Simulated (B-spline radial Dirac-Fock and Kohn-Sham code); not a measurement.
**EELS cross sections of the Po O1 (5s) edge**

System: the free polonium atom, [Xe] 4f14 5d10 6s2 6p4. Model: the first Born approximation with generalised oscillator strengths from a Dirac-Hartree-Slater potential (longitudinal and transverse terms; continuum final states only, so no white lines or fine structure). Program: a B-spline atomic structure program. The edge is taken at 177.0 eV (tabulated value).

Input of the calculation (task.json; shells as n, l, electrons):

```json
{"items": [{
  "Z": 84,
  "q": 0,
  "cfg": [[1, 0, 2], [2, 0, 2], [2, 1, 6], [3, 0, 2], [3, 1, 6], [3, 2, 10], [4, 0, 2], [4, 1, 6], [4, 2, 10], [4, 3, 14], [5, 0, 2], [5, 1, 6], [5, 2, 10], [6, 0, 2], [6, 1, 4]],
  "A": 209,
  "rrms": 5.5628,
  "do": "eels",
  "beams": [[60, 10], [60, 50], [60, 100], [100, 5], [100, 20], [100, 50], [100, 100], [120, 5], [120, 10], [120, 50], [200, 5], [300, 20], [300, 50], [300, 100]],
  "edges": {"O1": 177.0}
}]}
```

Run with: `python xray2_run.py task.json out`

Partial cross sections σ(β, Δ) in barn, integrated over a window Δ above the edge and up to the collection semi-angle β, for parallel illumination:

| E₀ (kV) | β (mrad) | Δ = 25 eV | Δ = 50 eV | Δ = 100 eV | Δ = 200 eV | Δ = 300 eV |
| --- | --- | --- | --- | --- | --- | --- |
| 60 | 10 | 364 | 650 | 1050 | 1510 | 1740 |
| 60 | 50 | 2420 | 4350 | 6570 | 8400 | 9110 |
| 60 | 100 | 2980 | 5610 | 9110 | 13200 | 15200 |
| 100 | 5 | 200 | 363 | 595 | 858 | 985 |
| 100 | 20 | 702 | 1210 | 1800 | 2400 | 2720 |
| 100 | 50 | ? | ? | ? | ? | ? |
| 100 | 100 | 2000 | 3770 | 6130 | 8910 | 10400 |
| 120 | 5 | 195 | 353 | 582 | 844 | 975 |
| 120 | 10 | 318 | 564 | 905 | 1300 | 1520 |
| 120 | 50 | 1720 | 3210 | 5150 | 7150 | 7970 |
| 200 | 5 | 184 | 332 | 549 | 805 | 940 |
| 300 | 20 | 831 | 1500 | 2280 | 2950 | 3230 |
| 300 | 50 | 1030 | 1930 | 3150 | 4590 | 5350 |
| 300 | 100 | 1030 | 1930 | 3150 | 4600 | 5360 |

Q: Give the row for 100 kV and 50 mrad.

A: 1910 b for 25 eV, 3540 b for 50 eV, 5600 b for 100 eV, 7610 b for 200 eV, 8380 b for 300 eV.
